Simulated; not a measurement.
Q: Isoelectronic series with 6 electrons, all held in the configuration [He] 2s2 2p2, which need not be the ground one along the series. Calculated with a radial shooting solver on a logarithmic mesh with Libxc functionals: Dirac Kohn-Sham, PBE, spin-unpolarised, spherical densities, finite nucleus; open shells fill j = l - 1/2 first; Fermi nuclear charge, rms radius of each element as measured or else 0.836 A^(1/3) + 0.57 fm. Total energies (hartree) and mean radii <r> (bohr) (* marks an orbital that is empty in some or all of the ions):

ion,E (hartree),2p3/2*,2p1/2,2s1/2
Rf98+,-19430.1226,0.04684,0.03554,0.04511
Db99+,-19914.8247,0.04633,0.03487,0.04436
Sg100+,-20410.5045,0.04583,0.03421,0.04362
Bh101+,-20917.5484,0.04534,0.03355,0.04289
Hs102+,-21436.6301,0.04486,0.03290,0.04217
Mt103+,-21966.6738,0.04438,0.03226,0.04145
Ds104+,-22509.6704,0.04392,0.03162,0.04075
Rg105+,-23066.5507,0.04346,0.03099,0.04005
Fl108+,-24819.8028,0.04213,0.02912,0.03800
Mc109+,-25434.7633,0.04170,0.02850,0.03733
Lv110+,-26065.0281,0.04128,0.02789,0.03666
Ts111+,-26712.5745,0.04087,0.02728,0.03601

Estimate the row of Cn106+.

A: E (hartree) -23636.5608; 2p3/2* 0.04301; 2p1/2 0.03036; 2s1/2 0.03936.

Timing: 13 timed runs behind this needed 0.06 to 5.5 s of wall time each (median 0.06 s), on one thread of Arm Neoverse N1. The hosts were shared with other jobs, which can slow a run.
